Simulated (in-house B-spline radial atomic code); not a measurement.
The outermost shell (largest non-relativistic mean radius) with and without relativity; Dirac values are averaged over j. Computed with a B-spline radial code for spherical atoms: non-relativistic Hartree-Fock and Dirac-Hartree-Fock, averages of the configuration (point nuclei without relativity, finite nuclei with it).

| ion | configuration | outermost shell | radius non-relativistic (bohr) | radius Dirac (bohr) | radius change (%) | level non-relativistic (eV) | level Dirac (eV) | spin-orbit splitting (eV) |
| --- | --- | --- | --- | --- | --- | --- | --- | --- |
| Cl4+ | [Ne] 3s2 3p1 | 3p | 1.456 | 1.4549 | -0.076529 | -66.967 | -66.982 | 0.19558 |
| Mn4+ | [Ar] 3d3 | 3d | 0.95861 | 0.96177 | 0.32922 | -72.017 | -71.657 | 0.14675 |
| In4+ | [Kr] 4d9 | 4d | 1.0983 | 1.105 | 0.60944 | -75.210 | -74.306 | 1.0025 |
| Gd4+ | [Xe] 4f6 | 5p | 1.5144 | 1.4803 | -2.256 | -72.538 | -74.045 | 5.2247 |
| Rn4+ | [Xe] 4f14 5d10 6s2 6p2 | ? | ? | ? | ? | ? | ? | ? |
| Fr4+ | [Xe] 4f14 5d10 6s2 6p3 | ? | ? | ? | ? | ? | ? | ? |
| Cm4+ | [Rn] 5f6 | 6p | 1.6942 | 1.5968 | -5.7486 | -66.177 | -70.741 | 14.204 |

(1) Fill in the row of Rn4+.

(2) Fill in the row of Fr4+.

(3) Which member changes most?

Results:

(1) outermost shell: 6p; radius non-relativistic (bohr): 2.1763; radius Dirac (bohr): 2.0977; radius change (%): -3.6132; level non-relativistic (eV): -48.380; level Dirac (eV): -49.802; spin-orbit splitting (eV): 5.3028.

(2) outermost shell: 6p; radius non-relativistic (bohr): 2.0904; radius Dirac (bohr): 2.0147; radius change (%): -3.6196; level non-relativistic (eV): -51.073; level Dirac (eV): -52.601; spin-orbit splitting (eV): 6.1359.

(3) Curium (Cm4+): its 6p shell contracts by 5.7 %.

Time and hardware: 14 timed runs behind this took 0.03 to 1.8 s of wall time each (median 0.44 s), on one thread (processor not recorded).
